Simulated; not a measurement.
Consider the formal exchange of groups at a B–S bond: `BSBS` + `CC(C)CS` → `CC(C)BS` + `BSCS`.

Isolated molecules relaxed with PBE0-D4/def2-TZVP; ΔE leaves out vibrations. CCSD(T)/CBS is the MP2 limit (def2-TZVPP, def2-QZVPP) plus CCSD(T) − MP2 in def2-TZVPP, frozen cores. Functionals use def2-TZVPP. One conformer a species, not always the lowest.

```json
{"species": "`BSBS`", "PBE0-D4 energy (Eh)": "-848.23757"}
{"species": "`CC(C)CS`", "PBE0-D4 energy (Eh)": "-556.38651"}
{"species": "`CC(C)BS`", "PBE0-D4 energy (Eh)": "-542.55425"}
{"species": "`BSCS`", "PBE0-D4 energy (Eh)": "-862.04255"}
```

Work out ΔE.

ΔE = (-542.55425) + (-862.04255) − (-848.23757) − (-556.38651) = 0.02728 Eh = +17.1 kcal/mol. CCSD(T)/CBS gives +17.9 kcal/mol.

Largest T1 diagnostic among the species: 0.015.

From PBE to PBE0 (25 % exact exchange), in def2-TZVPP and without D4, ΔE moves by +1.4 kcal/mol.

Wall times of runs on species here: PBE0-D4/def2-TZVP vibrational analysis (3 runs), 89 s to 3.7 min each. They ran on 2 to 4 threads of various Arm Neoverse and Intel Xeon processors. Shared hosts; development build.
